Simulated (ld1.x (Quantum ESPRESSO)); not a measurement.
## Building the PAW potential for erbium (Er) (PBE, scalar-relativistic).

* Element: Er (Z = 68)
* Generator: ld1.x (Quantum ESPRESSO) 7.5
* Type: PAW
* Functional: PBE
* Relativity: scalar-relativistic
* Frozen core: [Kr] 4d10 5s2
* Valence charge: 20
* Reference configuration: 4f12 5p6 5d0 6s2 6p0
* Partial waves: 6s (bound): rcut 2.65, rcutus 3.60 bohr; 6s channel at 1.55 Ry: rcut 2.65, rcutus 3.60 bohr; 5p (bound): rcut 2.65, rcutus 2.95 bohr; 6p (bound, empty): rcut 2.65, rcutus 2.95 bohr; 5d (bound, empty): rcut 2.20, rcutus 2.60 bohr; 5d channel at 2.85 Ry: rcut 2.20, rcutus 2.60 bohr; 4f (bound): rcut 0.90, rcutus 0.95 bohr; 4f channel at 0.1 Ry: rcut 0.90, rcutus 0.95 bohr
* Local potential: all-electron potential smoothed inside 2.35 bohr (lloc = -2)
* Core correction: a·sin(br)/r model core, default radius (ld1.x builds one for every PAW set, though the input has nlcc=.false.)
* Augmentation charge: PSQ, inside the norm-conserving radii

Is a potential produced?

No. ld1.x (Quantum ESPRESSO) 7.5 stopped with "run_pseudo: Errors in PS-KS equation": the pseudo-atom solver did not find the valence states with the expected number of nodes, which is the usual sign of a ghost state. Before that it printed "Warning: n=1, l=0 expected 0 nodes, found 1".

The calculation behind this lasted 1 s of wall time on one thread (processor not recorded).
